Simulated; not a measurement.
Co VI, 22 electrons, occupied as [Ne] 3s1 3p6 3d4 4f1 (not the ground configuration). All-electron calculation, scalar-relativistic Kohn-Sham, SCAN, spin-unpolarised, spherical densities, finite nucleus; meta-GGA in the generalised Kohn-Sham scheme; Fermi nuclear charge, rms radius 3.7875 fm. Program: a radial shooting solver on a logarithmic mesh with Libxc functionals.

Normalised radial functions P(r) = r R(r), r in bohr:

| r | 1s | 3d | 4f |
|---|---|---|---|
| 0.006275 | 1.5174 | 0.0001 | 0.0000 |
| 0.009437 | 2.0789 | 0.0002 | 0.0000 |
| 0.01408 | 2.7160 | 0.0006 | 0.0000 |
| 0.02117 | 3.3494 | 0.0019 | 0.0000 |
| 0.03184 | 3.7563 | 0.0058 | 0.0000 |
| 0.0475 | 3.6646 | 0.0168 | 0.0000 |
| 0.07142 | 2.9026 | 0.0469 | 0.0001 |
| 0.1074 | 1.6868 | 0.1205 | 0.0006 |
| 0.1602 | 0.6355 | 0.2721 | 0.0022 |
| 0.241 | 0.1209 | 0.5372 | 0.0076 |
| 0.3624 | 0.0085 | 0.8739 | 0.0242 |
| 0.5406 | 0.0001 | 1.1082 | 0.0662 |
| 0.8129 | 0.0000 | 1.0280 | 0.1583 |
| 1.222 | 0.0000 | 0.6306 | 0.3277 |
| 1.824 | 0.0000 | 0.2256 | 0.5464 |
| 2.743 | 0.0000 | 0.0353 | 0.6353 |
| 4.124 | 0.0000 | 0.0016 | 0.3843 |
| 6.153 | 0.0000 | 0.0000 | 0.0855 |
| 9.252 | 0.0000 | 0.0000 | 0.0041 |

1s: eigenvalue -7731.4 eV, 0 radial nodes, <r> = 0.0562 bohr, 90 % of the charge inside 0.100 bohr. 3d: eigenvalue -104.01 eV, 0 radial nodes, <r> = 0.791 bohr, 90 % of the charge inside 1.27 bohr. 4f: eigenvalue -27.570 eV, 0 radial nodes, <r> = 2.84 bohr, 90 % of the charge inside 4.18 bohr.

Run time: the calculation behind this took 0.09 s on one thread (processor not recorded).
